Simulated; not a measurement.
BeF₂, triplet, geometry from GFN2-xTB (such geometries of metal compounds can be far from the true shape) (a higher spin typed on purpose: for a closed-shell molecule this is an excited state); WB97X/cc-pVTZ run with an electronic-structure code.

Starting point, a job that works:

The input:
Input:
```yaml
crystal:
  periodic: [false, false, false]
  atoms:
    - {symbol: Be, position_ang: [-0.33931682, 0.41164761, -0.78551009]}
    - {symbol: F, position_ang: [1.03583286, -0.10883487, -0.24941508]}
    - {symbol: F, position_ang: [-0.88502539, -0.07411962, 0.59853068]}
basis:
  gaussian:
    orbitals: cc-pVTZ
hamiltonian:
  xc: {name: wB97X}
magnetization: {spin_polarized: true, initial_magnetization: 2}
```

It converges to -214.37686 Eh.

Edit:
```diff
   xc: {name: wB97X}
+total_charge: 1
 magnetization: {spin_polarized: true, initial_magnetization: 2}
```

Question: What happens when this is run?

Answer: The charge was typed as 1. The program stops before any SCF cycle: `Error: a molecule whose nuclei and cores have a total charge of 22 cannot have a net charge of 1 together with 2 unpaired electrons`.

Edit:
```diff
   atoms:
-    - {symbol: Be, position_ang: [-0.33931682, 0.41164761, -0.78551009]}
+    - {symbol: Be, position: [-0.33931682, 0.41164761, -0.78551009]}
```

Question: Predict the outcome of the edited job.

Answer: position was typed without its unit. The program stops before any SCF cycle: `Error: invalid value for 'crystal.atoms': an atom of a molecule in open space has symbol and position_ang alone`.

Edit:
```diff
 magnetization: {spin_polarized: true, initial_magnetization: 2}
+accuracy: tight
```

Question: What does the program do after this edit?

Answer: accuracy has a value that isn't offered. The program stops before any SCF cycle: `Error: YAML parse error: error: line 13 column 1: unknown variant 'tight', expected one of low, medium, high`.
